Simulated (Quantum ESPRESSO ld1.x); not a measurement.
The numbers below are computed, except where a source is named.
Problem. Fr34+, configuration [Kr] 4d10 4f7. Code: ld1.x of Quantum ESPRESSO 7.5. Model: non-relativistic Kohn-Sham, LDA (Slater exchange, VWN5 correlation), spin-unpolarised, spherical densities, point nucleus; relativity is left out, which matters for an element this heavy. Some entries of the table are withheld. Estimate them.

| orbital | occ. | eigenvalue (eV) | <r^2> (bohr^2) |
|---|---|---|---|
| 1s | 2 | (1) | 0.0004043 |
| 2s | 2 | -16488.934 | 0.006235 |
| 2p | 6 | -15963.946 | (2) |
| 3s | 2 | (3) | 0.03762 |
| 3p | 6 | -4685.511 | 0.03439 |
| 3d | 10 | (4) | 0.02615 |
| 4s | 2 | -1976.042 | 0.1597 |
| 4p | 6 | -1861.484 | 0.1590 |
| 4d | 10 | -1650.560 | (5) |
| 4f | 7 | (6) | 0.1354 |

Solution. 
(1) 1s eigenvalue (eV): -90549.466
(2) 2p <r^2> (bohr^2): 0.004584
(3) 3s eigenvalue (eV): -4937.528
(4) 3d eigenvalue (eV): -4214.619
(5) 4d <r^2> (bohr^2): 0.1544
(6) 4f eigenvalue (eV): -1369.523

Time and hardware: the calculation behind this took 1.6 s of wall time on one thread (processor not recorded).
